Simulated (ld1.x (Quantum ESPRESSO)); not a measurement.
Fr, PAW: configuration errors across variants

Fr, PAW, made with ld1.x (Quantum ESPRESSO) 7.5 (LDA (PZ), non-relativistic). Core [Xe] 4f14 5d10, reference 6s2 6p6 6d0.5 7s0.5 7p0. Waves: 6s (bound): rcut 2.55, rcutus 3.20 bohr; 7s (bound): rcut 2.55, rcutus 3.20 bohr; 6p (bound): rcut 3.25, rcutus 3.70 bohr; 7p (bound, empty): rcut 3.25, rcutus 3.70 bohr; 6d (bound): rcut 3.20, rcutus 3.50 bohr; 6d channel at 2.15 Ry: rcut 3.20, rcutus 3.50 bohr. Local part: all-electron potential smoothed inside 3.45 bohr (lloc = -1). Core correction: a·sin(br)/r model core, default radius (ld1.x builds one for every PAW set, though the input has nlcc=.false.). Augmentation charge: BESSEL, radius 1.95 bohr.

All-electron excitation energies from the reference (eV): (1) 6s2 6p6 6d0 7s1 7p0 -0.594; (2) 6s2 6p6 6d0 7s0 7p0 3.108; (3) 6s2 6p6 6d0 7s0.5 7p0 0.850; (4) 6s2 6p5 6d0 7s1 7p0 16.090.

The default core radius of the base comes out at 1.47 bohr.

The overlap operator is not positive definite (basis up to 400 Ry) in “base”, “core correction a·sin(br)/r model core inside 1.38 bohr”, “core correction a·sin(br)/r model core inside 2.02 bohr”, “core correction a·sin(br)/r model core inside 2.44 bohr”, “core correction a·sin(br)/r model core inside 3.34 bohr”, “core correction a·sin(br)/r model core inside 3.88 bohr”. Such files are unfit for use, however small their errors in these radial tests.

Errors AE − PS in meV (a dash: test not solved or not reliable):

| change | (1) | (2) | (3) | (4) | bound ghosts |
| --- | --- | --- | --- | --- | --- |
| base | +0.2 | +0.3 | +0.2 | -263 | not determined (overlap not positive) |
| core correction a·sin(br)/r model core inside 1.38 bohr | +0.2 | +0.4 | +0.2 | – | not determined (overlap not positive) |
| core correction a·sin(br)/r model core inside 2.02 bohr | +0.2 | +0.3 | +0.2 | – | not determined (overlap not positive) |
| core correction a·sin(br)/r model core inside 2.44 bohr | +0.1 | +0.3 | +0.1 | – | not determined (overlap not positive) |
| core correction a·sin(br)/r model core inside 3.34 bohr | +0.2 | +0.3 | +0.2 | -262 | not determined (overlap not positive) |
| core correction a·sin(br)/r model core inside 3.88 bohr | +0.2 | +0.3 | +0.2 | -263 | not determined (overlap not positive) |

Q: Give the same row for: core correction a·sin(br)/r model core inside 2.80 bohr.

A: +0.2, +0.3, +0.2, -259; bound ghosts: not determined (overlap not positive). Its overlap operator is not positive definite in a basis up to 400 Ry (lowest eigenvalue p -2.19, d -2.29), so the file is unfit for use: the generalised eigenproblem breaks down once the basis is large enough, and its test numbers describe a broken file.

Time and hardware: 7 timed runs behind this needed 1.6 to 2 s of wall time each (median 1.9 s), on one thread (processor not recorded).
